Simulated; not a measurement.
Sn4+, 46 electrons, occupied as [Ar] 3d10 4s1.5 4p6 4d10 5d0.5 (fractional occupations, a model configuration). Method: scalar-relativistic Kohn-Sham, exchange-only B88, spin-polarised, spherical densities, finite nucleus; open shells are filled with parallel spins first (spin-orbit coupling, left out, can overturn this in heavy ions); Fermi nuclear charge, rms radius 4.6519 fm; computed with a radial shooting solver on a logarithmic mesh with Libxc functionals.

Unscreened Slater integrals over Kohn-Sham orbitals (cm^-1). They are taken over the spin-up orbitals. Empty in this configuration: 5s.

integral,value
"F0(5d,5d)",64185
"F2(5d,5d)",34857
"F4(5d,5d)",23759
"F0(5d,4d)",82011
"F2(5d,4d)",18342
"F4(5d,4d)",8199.9
"G0(5d,4d)",4893.7
"G2(5d,4d)",5817.7
"G4(5d,4d)",4704.2
"F0(5d,4p)",83495
"F2(5d,4p)",15753
"G1(5d,4p)",7147.5
"G3(5d,4p)",5336.0
"F0(5d,4s)",84086
"G2(5d,4s)",6763.3
"F0(5d,5s)",74491
"G2(5d,5s)",24556
"F0(4d,4d)",188570
"F2(4d,4d)",95258
"F4(4d,4d)",62953
"F0(4d,4p)",204380
"F2(4d,4p)",103180
"G1(4d,4p)",131030
"G3(4d,4p)",80831
"F0(4d,4s)",210390
"G2(4d,4s)",98817
"F0(4d,5s)",118130
"G2(4d,5s)",16953
"F0(4p,4p)",224910
"F2(4p,4p)",118080
"F0(4p,4s)",232990
"G1(4p,4s)",158460
"F0(4p,5s)",121240
"G1(4p,5s)",9125.8
"F0(4s,4s)",242140
"F0(4s,5s)",122340
"G0(4s,5s)",6213.8
"F0(5s,5s)",97867

Derived for the open shells (J is the average intra-shell exchange parameter used in DFT+U). 5d: Racah B = F2/49 - 5 F4/441 = 442.0 cm^-1, C = 35 F4/441 = 1886 cm^-1, C/B = 4.27, F4/F2 = 0.682, J = (F2 + F4)/14 = 4187 cm^-1.

Time and hardware: the calculation behind this needed 0.32 s on one thread (processor not recorded).
